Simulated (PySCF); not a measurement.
Compound: C₅H₁₅NSi₂.
Bonds: C1–C2, C2–C3, C2–N4, N4–Si5, Si5–C6, C6–C7, C7–Si8, N4–Si8. Hydrogens: H9, H10, H11 on C1; H12 on C2; H13, H14, H15 on C3; H16, H17 on Si5; H18, H19 on C6; H20, H21 on C7; H22, H23 on Si8.

Computed with PySCF at PBE0/pcSseg-1, non-relativistic, on one gas-phase PBE0-D3(BJ)/def2-SVP geometry that isn't relaxed in the solvent. The solvent is an IEF-PCM continuum (van der Waals radii × 1.2). The model holds no explicit solvent molecules, cavitation or dispersion.

Gas phase at PBE0/pcSseg-1: HOMO -6.71 eV, LUMO 0.68 eV, dipole 0.05 D.

Problem. What does the continuum do to the energy, the frontier levels and the dipole at PBE0/pcSseg-1 in chloroform and tetrahydrofuran?

Solution. 
```csv
solvent,ε,E(solvent) − E(gas) (kJ/mol),polarisation term (kJ/mol),distortion of the solute (kJ/mol),HOMO (eV),LUMO (eV),dipole (D)
chloroform,4.711,-4.17,-4.41,0.24,-6.66,0.76,0.07
tetrahydrofuran,7.426,-4.82,-5.14,0.32,-6.66,0.77,0.07
```

The first energy column is the sum of the next two and covers electrostatics alone. From chloroform to tetrahydrofuran the lowering changes by a factor 1.15, Onsager's factor (ε − 1)/(2ε + 1) by 1.14 and ε itself by 1.6.

Cost: 3 timed runs behind this (PBE0/pcSseg-1 NMR shielding; inputs of 23 atoms) needed 86 s to 1.8 min of wall time each, on one thread of Arm Neoverse N1. The hosts were shared, so the times are rough.
